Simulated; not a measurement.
Te2Ru3C9O9⁺, that is Ru3(CO)9Te2 with one electron fewer. The state is a doublet with charge 1. Geometry PBE-D4/def2-SVP; atoms count from 1.

```tsv
atom	x (Å)	y (Å)	z (Å)
Ru1	-0.9570	0.9880	0.7685
C2	-0.1618	2.3424	1.8338
O3	0.3178	3.1644	2.4869
C4	-2.0709	0.2693	2.1263
O5	-2.7464	-0.1629	2.9566
C6	-2.3185	2.1493	0.1102
O7	-3.1517	2.8678	-0.2367
Ru8	-0.7768	-1.8188	-0.2356
C9	0.2442	-3.0924	-1.1672
O10	0.8951	-3.8461	-1.7502
C11	-1.1956	-3.0196	1.1930
O12	-1.4636	-3.7563	2.0373
C13	-2.4057	-2.2297	-1.1528
O14	-3.3928	-2.4934	-1.6850
Ru15	1.6878	0.8607	-0.6154
C16	1.8091	2.3609	-1.7975
O17	1.8997	3.2752	-2.4926
C18	2.9056	-0.1931	-1.5844
O19	3.6260	-0.8673	-2.1829
C20	3.0357	1.5722	0.5402
O21	3.8577	2.0144	1.2158
Te22	-0.6707	0.3563	-1.8387
Te23	1.0329	-0.7414	1.4704
```

In the def2 sets Ru, Te take a core potential; there is no spin–orbit coupling. Single mean-field runs in def2-TZVP are fitted with def2-universal-jkfit.

Q: Estimate the Mulliken populations from the PBE0/def2-TZVP orbitals of the program.

A: 
```csv
atom,charge (e),spin (α − β),d electrons
Ru1,0.06,0.13,6.79
C2,0.06,0.01,–
O3,-0.05,0.01,–
C4,0.06,0.01,–
O5,-0.05,0.01,–
C6,0.05,0.00,–
O7,-0.04,0.00,–
Ru8,0.26,0.30,6.74
C9,0.05,0.02,–
O10,-0.04,0.00,–
C11,0.06,0.02,–
O12,-0.03,0.00,–
C13,0.07,0.01,–
O14,-0.03,0.00,–
Ru15,0.26,0.30,6.74
C16,0.07,0.01,–
O17,-0.03,0.00,–
C18,0.05,0.02,–
O19,-0.04,0.00,–
C20,0.06,0.02,–
O21,-0.03,0.00,–
Te22,0.11,0.08,–
Te23,0.13,0.07,–
```
Mulliken values depend strongly on the basis.

Q: Where does the spin sit?

A: Summed by element: Ru 0.73, C 0.11, O 0.01, Te 0.15, of 1 unpaired in all. Largest on single atoms: Ru15 0.30, Ru8 0.30, Ru1 0.13.

Q: And the Mayer bond orders between heavy atoms (over 0.3)?

A: Ru1–C2 1.03 (1.90 Å); Ru1–C4 1.03 (1.90 Å); Ru1–C6 1.00 (1.91 Å); Ru1–Ru8 0.31 (2.99 Å); Ru1–Ru15 0.31 (2.99 Å); Ru1–Te22 0.76 (2.70 Å); Ru1–Te23 0.84 (2.73 Å); Ru8–C9 1.10 (1.88 Å); Ru8–C11 0.99 (1.91 Å); Ru8–C13 0.99 (1.91 Å); Ru8–Te22 0.80 (2.70 Å); Ru8–Te23 0.77 (2.71 Å); Ru15–C16 0.99 (1.91 Å); Ru15–C18 1.10 (1.88 Å); Ru15–C20 0.99 (1.91 Å); Ru15–Te22 0.80 (2.70 Å); Ru15–Te23 0.77 (2.71 Å); C2–O3 2.30 (1.15 Å); C4–O5 2.30 (1.15 Å); C6–O7 2.32 (1.15 Å); C9–O10 2.31 (1.15 Å); C11–O12 2.33 (1.15 Å); C13–O14 2.33 (1.15 Å); C16–O17 2.33 (1.15 Å); C18–O19 2.31 (1.15 Å); C20–O21 2.33 (1.15 Å).
